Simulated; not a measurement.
Results of a calculation; reference values are marked as such.
Species: the thorium ion Th+. Configuration: [Rn] 6d1 7s2.

Level of theory: scalar-relativistic Kohn-Sham, PBE, spin-polarised, spherical densities, point nucleus; open shells are filled with parallel spins first (spin-orbit coupling, left out, can overturn this in heavy ions); hard spherical wall at 10 bohr (a radial shooting solver on a logarithmic mesh with Libxc functionals).

Energy parts (hartree):
part                       energy
total                 -26447.3901
kinetic                30866.0249
electron-nucleus      -66709.7777
Hartree                 9849.5716
exchange-correlation    -453.2088

Orbitals (lengths in bohr, moments of r in powers of bohr; <r^-3> diverges for s and p1/2; r(90%) holds 90 % of the orbital's charge):
1s up: occ. 1; eigenvalue (hartree) -4045.048; <r> 0.01408; r(90%) 0.0260; <r^4> 2.192e-07
1s down: occ. 1; eigenvalue (hartree) -4045.048; <r> 0.01408; r(90%) 0.0260; <r^4> 2.192e-07
2s up: occ. 1; eigenvalue (hartree) -750.3052; <r> 0.05918; r(90%) 0.0924; <r^4> 0.00003037
2s down: occ. 1; eigenvalue (hartree) -750.3046; <r> 0.05918; r(90%) 0.0924; <r^4> 0.00003037
2p up: occ. 3; eigenvalue (hartree) -627.5892; <r> 0.05487; <r^-3> 43320; r(90%) 0.0897; <r^4> 0.00002715
2p down: occ. 3; eigenvalue (hartree) -627.5887; <r> 0.05487; <r^-3> 43320; r(90%) 0.0897; <r^4> 0.00002715
3s up: occ. 1; eigenvalue (hartree) -188.2578; <r> 0.1527; r(90%) 0.224; <r^4> 0.001074
3s down: occ. 1; eigenvalue (hartree) -188.2576; <r> 0.1527; r(90%) 0.224; <r^4> 0.001074
3p up: occ. 3; eigenvalue (hartree) -154.0132; <r> 0.1565; <r^-3> 10420; r(90%) 0.234; <r^4> 0.001264
3p down: occ. 3; eigenvalue (hartree) -154.0130; <r> 0.1565; <r^-3> 10420; r(90%) 0.234; <r^4> 0.001264
3d up: occ. 5; eigenvalue (hartree) -123.3902; <r> 0.1422; <r^-3> 1179; r(90%) 0.220; <r^4> 0.0009743
3d down: occ. 5; eigenvalue (hartree) -123.3898; <r> 0.1422; <r^-3> 1179; r(90%) 0.220; <r^4> 0.0009743
4s up: occ. 1; eigenvalue (hartree) -47.54173; <r> 0.3316; r(90%) 0.474; <r^4> 0.02202
4s down: occ. 1; eigenvalue (hartree) -47.54123; <r> 0.3316; r(90%) 0.474; <r^4> 0.02202
4p up: occ. 3; eigenvalue (hartree) -36.35122; <r> 0.3565; <r^-3> 2704; r(90%) 0.515; <r^4> 0.03038
4p down: occ. 3; eigenvalue (hartree) -36.35076; <r> 0.3565; <r^-3> 2704; r(90%) 0.515; <r^4> 0.03038
4d up: occ. 5; eigenvalue (hartree) -24.77524; <r> 0.3707; <r^-3> 277.5; r(90%) 0.549; <r^4> 0.03861
4d down: occ. 5; eigenvalue (hartree) -24.77468; <r> 0.3707; <r^-3> 277.5; r(90%) 0.549; <r^4> 0.03861
4f up: occ. 7; eigenvalue (hartree) -12.38190; <r> 0.3702; <r^-3> 61.15; r(90%) 0.576; <r^4> 0.04685
4f down: occ. 7; eigenvalue (hartree) -12.38128; <r> 0.3702; <r^-3> 61.16; r(90%) 0.576; <r^4> 0.04684
5s up: occ. 1; eigenvalue (hartree) -10.68616; <r> 0.6971; r(90%) 0.984; <r^4> 0.4138
5s down: occ. 1; eigenvalue (hartree) -10.68433; <r> 0.6972; r(90%) 0.984; <r^4> 0.4139
5p up: occ. 3; eigenvalue (hartree) -7.27917; <r> 0.7848; <r^-3> 618.6; r(90%) 1.12; <r^4> 0.6829
5p down: occ. 3; eigenvalue (hartree) -7.27751; <r> 0.7848; <r^-3> 618.6; r(90%) 1.12; <r^4> 0.6830
5d up: occ. 5; eigenvalue (hartree) -3.61614; <r> 0.9287; <r^-3> 50.96; r(90%) 1.35; <r^4> 1.455
5d down: occ. 5; eigenvalue (hartree) -3.61464; <r> 0.9285; <r^-3> 50.96; r(90%) 1.35; <r^4> 1.452
6s up: occ. 1; eigenvalue (hartree) -1.96231; <r> 1.533; r(90%) 2.17; <r^4> 9.782
6s down: occ. 1; eigenvalue (hartree) -1.95431; <r> 1.528; r(90%) 2.16; <r^4> 9.656
6p up: occ. 3; eigenvalue (hartree) -1.13035; <r> 1.866; <r^-3> 103.9; r(90%) 2.68; <r^4> 22.45
6p down: occ. 3; eigenvalue (hartree) -1.11566; <r> 1.858; <r^-3> 105.4; r(90%) 2.67; <r^4> 22.12
6d up: occ. 1; eigenvalue (hartree) -0.35844; <r> 2.836; <r^-3> 4.753; r(90%) 4.25; <r^4> 138.1
6d down: occ. 0; eigenvalue (hartree) -0.33833; <r> 2.859; <r^-3> 4.733; r(90%) 4.31; <r^4> 145.2
7s up: occ. 1; eigenvalue (hartree) -0.37735; <r> 3.683; r(90%) 5.25; <r^4> 323.9
7s down: occ. 1; eigenvalue (hartree) -0.36142; <r> 3.726; r(90%) 5.32; <r^4> 340.3
7p up: occ. 0; eigenvalue (hartree) -0.21799; <r> 4.647; <r^-3> 14.61; r(90%) 6.57; <r^4> 769.4
7p down: occ. 0; eigenvalue (hartree) -0.20799; <r> 4.707; <r^-3> 13.79; r(90%) 6.65; <r^4> 805.0
7d up: occ. 0; eigenvalue (hartree) -0.04884; <r> 5.876; <r^-3> 1.350; r(90%) 7.94; <r^4> 1801
7d down: occ. 0; eigenvalue (hartree) -0.04300; <r> 5.903; <r^-3> 1.368; r(90%) 7.97; <r^4> 1837

The highest occupied level is 6d up at -9.754 eV. Spin moment in Bohr magnetons: 1.

The calculation behind this took 0.36 s (wall time) on one thread (processor not recorded).
